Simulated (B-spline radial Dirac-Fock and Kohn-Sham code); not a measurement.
**How the binding energies of Po⁶⁶⁺ add up**

System: Po⁶⁶⁺, configuration [Ne] 3s2 3p6; nuclear rms radius 5.5628 fm (A = 209).

Input file task.json (cfg lists n, l and occupation; rrms is the nuclear radius in fm):

```json
{"items": [{
  "Z": 84,
  "q": 66,
  "cfg": [[1, 0, 2], [2, 0, 2], [2, 1, 6], [3, 0, 2], [3, 1, 6]],
  "A": 209,
  "rrms": 5.5628,
  "do": ["binding"]
}]}
```

Command: `python xray_run.py task.json out`

Method: relaxed Dirac-Fock hole states (ΔSCF) with Breit and QED corrections and a finite nucleus. Computed with a B-spline atomic structure program. Electron correlation is not included. Energies are counted from the vacuum level.

All terms are in eV, carry their sign (relaxation lowers the binding energy) and add up to the binding energy; ⟨r⟩ is the mean radius of the orbital in the initial state.

```
subshell  −ε (Koopmans)  relaxation    Gaunt  retardation  self-energy  vacuum polarisation  binding energy  ⟨r⟩ (bohr)
      1s        99100.8      -38.06  -391.41        37.50      -238.71                52.59         98522.7       0.016
      2s        22267.6       -8.68   -45.55         3.26       -37.61                 7.85         22186.8       0.064
   2p1/2        21620.8      -11.71   -73.39         6.34        -2.02                 0.65         21540.6       0.052
   2p3/2        19119.1       -9.12   -47.38        10.18        -3.44                -0.23         19069.1       0.061
      3s         8735.1       -1.11   -11.08         1.09       -10.05                 2.05          8716.0       0.158
   3p1/2         8470.8       -1.41   -18.17         1.88        -0.91                 0.21          8452.4       0.148
   3p3/2         7816.5       -1.08   -12.02         3.07        -1.16                -0.06          7805.2       0.162
```

For the deepest level, K (1s), the Breit terms make up -0.359 % of the binding energy, QED -0.189 % and orbital relaxation -0.039 %.

Going to the tabulated ground configuration of the next ion removes an electron from M3 (3p3/2), computed at 7805.2 eV. NIST lists 7810 ± 40 eV as the ionisation energy of this species (theoretical), +4.78 eV from the computed value, within the stated uncertainty.
